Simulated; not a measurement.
cis-Mn(CN)2(en)2 (C₆H₁₆MnN₆), relaxed as a sextet with UKS PBE-D4/def2-SVP, starting from the GFN2-xTB geometry. Force threshold 0.03 eV/Å.

At PBE-D4/def2-SVP a doublet of charge 0 lies 0.07 eV below the sextet, each at its own geometry.

Start:

Cartesian coordinates in Å:
```
Mn -0.1685 -0.5208 -0.1098
C -0.3599 -1.9747 1.3448
N -0.2895 -2.7295 2.2226
C -0.6639 -1.1766 -2.0043
N -1.0427 -1.3728 -3.0828
N 1.8845 0.7856 0.4516
C 3.0625 -0.0517 0.7021
C 3.2679 -0.9917 -0.4860
N 2.0647 -1.7938 -0.6536
H 2.0884 1.4068 -0.3317
H 1.7113 1.3653 1.2699
H 3.9704 0.5491 0.8635
H 2.8665 -0.6463 1.5988
H 3.4168 -0.3990 -1.3945
H 4.1716 -1.5970 -0.3176
H 2.0169 -2.5238 0.0560
H 2.0327 -2.2401 -1.5653
N -2.7757 -0.4004 0.1970
C -3.2854 0.9341 0.4766
C -2.4488 1.9465 -0.3060
N -1.0423 1.8110 0.0877
H -3.0666 -0.7102 -0.7292
H -3.1082 -1.0807 0.8740
H -4.3462 1.0569 0.2100
H -3.1768 1.1273 1.5489
H -2.5212 1.7210 -1.3737
H -2.8320 2.9630 -0.1292
H -0.9481 2.1032 1.0608
H -0.4782 2.4392 -0.4806
```

Q: Estimate the energy that the relaxation releases and the steps that it takes.

A: 77.0 kJ/mol, in 36 steps; 2.8 min on 2 threads of AMD EPYC 7R13 on a shared host and a share (18 GiB) of an NVIDIA H100 80GB HBM3. The force fell under the threshold at step 24, but the optimiser went on and released 0.018 eV more. No frequencies were taken in this run, so the end may be a saddle point.

Q: Does the start keep its bonding and symmetry?

A: By distances, no bond broke or formed. The bond that changes most is Mn1–N18, from 2.63 to 2.33 Å (atoms count from 1). Point group C2 at the start, C2 at the end, both within 0.05 Å.

Q: Predict the relaxed structure.

A: 
Cartesian coordinates in Å:
```
Mn 0.087 0.269 0.058
C 0.156 -0.203 2.171
N 0.538 -0.981 2.980
C 0.012 0.725 -2.058
N -0.642 0.661 -3.044
N 2.351 0.802 0.197
C 3.099 -0.441 0.439
C 2.572 -1.561 -0.458
N 1.145 -1.796 -0.192
H 2.591 1.216 -0.715
H 2.557 1.498 0.924
H 4.197 -0.333 0.280
H 2.938 -0.720 1.501
H 2.673 -1.266 -1.525
H 3.203 -2.468 -0.309
H 1.009 -2.199 0.748
H 0.742 -2.435 -0.888
N -1.972 -0.754 -0.340
C -3.036 0.129 0.159
C -2.729 1.583 -0.201
N -1.444 1.994 0.385
H -1.979 -0.790 -1.371
H -2.085 -1.708 0.024
H -4.046 -0.133 -0.233
H -3.076 0.018 1.265
H -2.630 1.670 -1.304
H -3.583 2.225 0.114
H -1.513 2.106 1.406
H -1.134 2.890 -0.012
```
Bond lengths: 6 × C–N 1.18 to 1.47 Å; 4 × Mn–N 2.33 Å; 2 × C–C 1.53 Å; 2 × C–Mn 2.17 Å; 8 × C–H 1.11 Å; 8 × H–N 1.03 Å.
